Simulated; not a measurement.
A set of 12 reactions (ligand exchange), with CCSD(T)/CBS values in kJ/mol:

```tsv
reaction	ΔE
`ClC[SiH2]Cl` + NH₃ → `N[SiH2]CCl` + HCl	49.3
`C[Se][SiH2][Se]C` + `[AsH3]` → `C[Se][AsH2]` + `C[Se][SiH3]`	36.0
`[NH2][AlH][GaH2]` + `[OH][AlH2]` → `[AlH2][O][GaH2]` + `[NH2][AlH2]`	-61.6
`C[SiH2]C[SiH2]O` + `[SiH3]S` → `O[SiH2]S[SiH3]` + `C[SiH2]C`	-67.4
`C=N[SiH](N)O` + CH₃NH₂ → `CN[SiH](N)O` + `C=N`	-20.2
`C[N](C)[Ge][N](C)C` + H–F → `C[N](C)[Ge][F]` + `CNC`	-71.7
`[F][In]([F])[I]` + CH₃OH → `C[O][In]([F])[F]` + HI	130.1
`OBCCO` + `NCS` → `OBNCS` + `CCO`	-119.9
`C[N](C)[Sn][F]` + H–F → `[F][Sn][F]` + `CNC`	-48.1
`CCB(S)Cl` + NH₃ → `NB(S)Cl` + `CC`	-100.6
`C[Se][Ti]([Cl])([Cl])[Cl]` + HBr → `[Cl][Ti]([Cl])([Cl])[Br]` + `C[SeH]`	-35.1
`C=C[SiH](F)F` + `[NH2][GeH3]` → `F[SiH](F)[NH][GeH3]` + `C=C`	-81.3
```

Gas-phase electronic energies from the program, PBE0-D4/def2-TZVP geometries. CCSD(T)/CBS adds triple-zeta CCSD(T) − MP2 to the extrapolated MP2 energy (def2 sets, frozen cores). This one scheme is used for every species. DFT in def2-TZVPP. B3LYP here is the variant with VWN-RPA as its local correlation; programs differ in this. def2 core potentials past Kr. For As, Br, Ga, Ge, I, In, Se, Sn, Ti outer-core shells are correlated without core-valence functions, which leaves a few kJ/mol of doubt a bond. Scalar relativity is left out up to krypton. Each species was taken in one conformer, which may not be the lowest.

(1) Give the mean, mean absolute and largest difference (level minus CCSD(T)/CBS, kJ/mol) for: PBE-D4, r2SCAN-D4, PBE0-D4, B2PLYP, PBE, r2SCAN, B3LYP, MP2/def2-TZVPP, SCS-MP2/def2-TZVPP, CCSD/def2-TZVPP, MP2/def2-QZVPP, SCS-MP2/def2-QZVPP, HF/CBS(def2), CCSD/CBS(def2). (Estimate.)

The largest T1 diagnostic in the set is 0.025, for `C[Se][Ti]([Cl])([Cl])[Cl]` (customary mark 0.02).

CCSD(T)/CBS is a level of theory with its own doubt, and the functionals carry their triple-zeta basis error, so these figures describe this set and don't rank the functionals.

Results:

(1) The program gave:
```json
{"level": "PBE-D4", "mean": "0.0", "mean absolute": "5.0", "largest": "14.8"}
{"level": "r2SCAN-D4", "mean": "-3.5", "mean absolute": "4.7", "largest": "-14.0"}
{"level": "PBE0-D4", "mean": "0.1", "mean absolute": "4.5", "largest": "12.0"}
{"level": "B2PLYP", "mean": "-5.5", "mean absolute": "6.2", "largest": "-19.1"}
{"level": "PBE", "mean": "-2.3", "mean absolute": "8.0", "largest": "-20.3"}
{"level": "r2SCAN", "mean": "-4.2", "mean absolute": "5.6", "largest": "-18.0"}
{"level": "B3LYP", "mean": "-7.8", "mean absolute": "9.2", "largest": "-32.7"}
{"level": "MP2/def2-TZVPP", "mean": "0.0", "mean absolute": "3.9", "largest": "-13.5"}
{"level": "SCS-MP2/def2-TZVPP", "mean": "-3.2", "mean absolute": "3.5", "largest": "-15.9"}
{"level": "CCSD/def2-TZVPP", "mean": "-2.7", "mean absolute": "3.4", "largest": "-5.9"}
{"level": "MP2/def2-QZVPP", "mean": "0.4", "mean absolute": "3.7", "largest": "-11.1"}
{"level": "SCS-MP2/def2-QZVPP", "mean": "-2.8", "mean absolute": "3.0", "largest": "-13.8"}
{"level": "HF/CBS(def2)", "mean": "-12.1", "mean absolute": "16.4", "largest": "-43.8"}
{"level": "CCSD/CBS(def2)", "mean": "-1.5", "mean absolute": "2.5", "largest": "-6.7"}
```

Wall times of runs on species here (2 to 19 atoms): PBE-D4/def2-TZVPP single point (45 runs), 0.2 to 17 s each on 2 to 4 threads, plus one NVIDIA H100 GPU for 4 of the runs; PBE0-D4/def2-TZVPP single point (45 runs), 0.15 to 12 s each on 2 to 4 threads, plus one NVIDIA H100 GPU for 4 of the runs; MP2/def2-QZVPP single point (31 runs), 3.4 to 42 s each on 2 to 4 threads, plus one NVIDIA H100 GPU for 4 of the runs; PBE0-D4/def2-TZVP relaxation (45 runs), 0.65 s to 2.4 min each on 2 to 4 threads, plus one NVIDIA H100 GPU for 4 of the runs; CCSD(T)/def2-TZVPP single point (45 runs), 0.25 s to 6.3 min each on 2 to 4 threads, plus one NVIDIA H100 GPU for 5 of the runs; PBE0-D4/def2-TZVP vibrational analysis (36 runs), 1.2 s to 4 min each on 2 to 4 threads, plus one NVIDIA H100 GPU for one of the runs. They ran on various AMD EPYC, Arm Neoverse and Intel Xeon processors (where recorded). Some hosts and some GPUs were shared, and the program was a development build.
